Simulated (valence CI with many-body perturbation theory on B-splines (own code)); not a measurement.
## No LXXXIX: calculated level list

Calculated by relativistic CI+MBPT: four valence electrons over a frozen Dirac-Fock core [Ne], radial functions for each j: 11 s, 11 p, 10 d, 8 f, 5 g, 2 h, with the one-electron correlation potential Σ1, the two-electron term Σ2, the three-electron term Σ3, Breit, model QED; selected CI, second order for the rest, scaled by the run's own slope (own B-spline code, finite nucleus).

The last digits are not significant, and no measured levels were compared; by estimate large intervals hold to a few tenths of a per cent, small ones and those within an open d or f shell to about a per cent. Among the levels kept, up to 640 cm⁻¹ of a level comes from second order outside the variational space, and about a tenth of that is noise between levels of different J, which matters for small intervals.

Levels 46 to 90 of 167, with energies above the lowest level, (3s^2 3p1/2^2) J=0. "Leading %" is the weight of the configuration and term that name the level; weights of strongly mixed levels are sums over their largest components and can fall short. In the jj column 3d3/2^4 stands for four electrons in 3d with j = 3/2. Lifetimes count E1, E2, E3, M1 and M2 decay at the calculated energies, and are blank where another channel may lead or the interval is too uncertain; long ones can be off by a factor of two.

```csv
No.,Configuration,Term,J,E (× 10³ cm⁻¹),Leading %,Leading jj,Second component,Lifetime
46,3s²3d²,³F,2,34832,33,3s 3p1/2 3p3/2 3d3/2 (47 %),16 % 3s3p²3d ³F,6.05 fs
47,3s²3d²,³P,0,35136,35,3s^2 3d3/2^2 (55 %),32 % 3s3p²3d ³P,5.52 fs
48,3s3p3d²,⁵G°,2,36061,32,3s 3p1/2 3d3/2^2 (71 %),24 % 3s3p3d² ³F°,428 fs
49,3s3p²3d,⁵D,4,36226,46,3s 3p1/2 3p3/2 3d5/2 (99 %),35 % 3s3p²3d ⁵F,3.65 ps
50,3p³3d,³P°,0,36312,43,3p1/2^2 3p3/2 3d3/2 (66 %),15 % 3p³3d ⁵D°,207 fs
51,3s3p3d²,⁵G°,3,36341,14,3s 3p1/2 3d3/2^2 (68 %),13 % 3s3p3d² ³G°,792 fs
52,3s3p3d²,⁵G°,2,36357,20,3p1/2^2 3p3/2 3d3/2 (53 %),14 % 3p³3d ³D°,46.9 fs
53,3p³3d,³D°,1,36415,28,3p1/2^2 3p3/2 3d3/2 (81 %),22 % 3p³3d ³P°,80.2 fs
54,3s3p²3d,³P,2,36480,34,3s 3p1/2 3p3/2 3d5/2 (96 %),17 % 3s3p²3d ⁵P,143 fs
55,3s3p²3d,³G,5,36500,64,3s 3p1/2 3p3/2 3d5/2 (100 %),36 % 3s3p²3d ⁵F,19.3 ps
56,3p³3d,³F°,3,36559,18,3p1/2^2 3p3/2 3d3/2 (67 %),15 % 3p³3d ³G°,18.0 fs
57,3s3p²3d,³F,3,36590,37,3s 3p1/2 3p3/2 3d5/2 (99 %),34 % 3s3p²3d ⁵P,370 fs
58,3s3p²3d,³D,3,36716,58,3s 3p1/2 3p3/2 3d5/2 (95 %),14 % 3s3p²3d ³F,148 fs
59,3s3p²3d,³P,1,36754,32,3s 3p1/2 3p3/2 3d5/2 (99 %),28 % 3s3p²3d ³D,341 fs
60,3s3p²3d,³F,4,36773,41,3s 3p1/2 3p3/2 3d5/2 (95 %),32 % 3s3p²3d ¹G,221 fs
61,3s3p²3d,¹D,2,36819,34,3s 3p1/2 3p3/2 3d5/2 (97 %),16 % 3s3p²3d ³P,97.2 fs
62,3s3p3d²,³D°,1,36879,34,3s 3p1/2 3d3/2^2 (97 %),22 % 3s3p3d² ⁵F°,14.9 fs
63,3s3p²3d,³D,3,36881,30,3s 3p1/2 3p3/2 3d5/2 (82 %),17 % 3s²3d² ³F,34.2 fs
64,3s3p3d²,³P°,0,36901,35,3s 3p1/2 3d3/2^2 (66 %),30 % 3s3p3d² ⁵D°,12.0 fs
65,3s3p²3d,³F,4,36908,48,3s 3p1/2 3p3/2 3d5/2 (83 %),21 % 3s3p²3d ³G,58.4 fs
66,3s3p²3d,³P,1,36941,19,3s 3p1/2 3p3/2 3d5/2 (82 %),17 % 3s²3d² ³P,74.5 fs
67,3s3p3d²,³P°,1,36980,23,3s 3p1/2 3d3/2^2 (84 %),22 % 3s3p3d² ³D°,11.8 fs
68,3s3p3d²,³D°,2,37024,15,3s 3p1/2 3d3/2^2 (82 %),13 % 3s3p3d² ⁵F°,8.89 fs
69,3s²3d²,³P,2,37083,15,3s 3p1/2 3p3/2 3d5/2 (70 %),13 % 3s3p²3d ¹D,117 fs
70,3s3p²3d,³F,3,37100,21,3s 3p1/2 3p3/2 3d5/2 (81 %),20 % 3s3p²3d ¹F,25.3 fs
71,3s3p²3d,³D,1,37104,28,3s 3p1/2 3p3/2 3d5/2 (91 %),22 % 3s3p²3d ³S,183 fs
72,3s3p²3d,³P,0,37133,53,3s 3p1/2 3p3/2 3d5/2 (96 %),41 % 3s3p²3d ¹S,167 fs
73,3s3p²3d,³D,2,37240,33,3s 3p1/2 3p3/2 3d5/2 (99 %),27 % 3s3p²3d ³P,16.4 fs
74,3s²3d²,³F,3,37517,59,3s^2 3d3/2 3d5/2 (59 %),13 % 3s3p²3d ³F,10.4 fs
75,3s²3d²,¹G,4,37597,61,3s^2 3d3/2 3d5/2 (79 %),18 % 3s²3d² ³F,12.6 fs
76,3s²3d²,³P,2,37622,33,3s^2 3d3/2 3d5/2 (66 %),17 % 3s²3d² ¹D,10.3 fs
77,3s²3d²,³P,1,37673,74,3s^2 3d3/2 3d5/2 (74 %),10 % 3s3p²3d ³P,10.8 fs
78,3p²3d²,³F,2,39008,41,3p1/2^2 3d3/2^2 (99 %),20 % 3p²3d² ⁵G,2.17 ps
79,3s3p3d²,⁵G°,3,39122,30,3s 3p1/2 3d3/2 3d5/2 (95 %),20 % 3s3p3d² ⁵F°,477 fs
80,3s3p3d²,³D°,2,39172,23,3s 3p1/2 3d3/2 3d5/2 (86 %),18 % 3s3p3d² ⁵D°,291 fs
81,3p³3d,³F°,4,39175,25,3p1/2^2 3p3/2 3d5/2 (51 %),12 % 3p³3d ⁵D°,131 fs
82,3s3p3d²,⁵D°,1,39245,36,3s 3p1/2 3d3/2 3d5/2 (98 %),34 % 3s3p3d² ⁵P°,481 fs
83,3s3p3d²,⁵G°,4,39282,29,3s 3p1/2 3d3/2 3d5/2 (74 %),19 % 3s3p3d² ³G°,223 fs
84,3p²3d²,³P,0,39333,59,3p1/2^2 3d3/2^2 (99 %),24 % 3p²3d² ⁵D,2.24 ps
85,3p³3d,³D°,2,39380,20,3p1/2^2 3p3/2 3d5/2 (68 %),16 % 3p³3d ³P°,75.3 fs
86,3s3p3d²,³G°,3,39485,41,3s 3p1/2 3d3/2 3d5/2 (98 %),14 % 3s3p3d² ³F°,229 fs
87,3s3p3d²,³G°,5,39490,33,3s 3p1/2 3d3/2 3d5/2 (100 %),31 % 3s3p3d² ³H°,605 fs
88,3p³3d,³D°,3,39502,19,3p1/2^2 3p3/2 3d5/2 (58 %),9 % 3p³3d ¹F°,141 fs
89,3s3p3d²,³H°,4,39536,46,3s 3p1/2 3d3/2 3d5/2 (94 %),21 % 3s3p3d² ¹G°,199 fs
90,3s3p3d²,³D°,2,39576,24,3s 3p1/2 3d3/2 3d5/2 (98 %),11 % 3s3p3d² ¹D°,260 fs
```

Where two levels of one J and parity lie close, their mixing, g and order are uncertain.

Run time: the calculation behind this took 73 s on one thread of Intel Xeon 6975P-C (Granite Rapids). The host was shared with other jobs, which can slow a run.
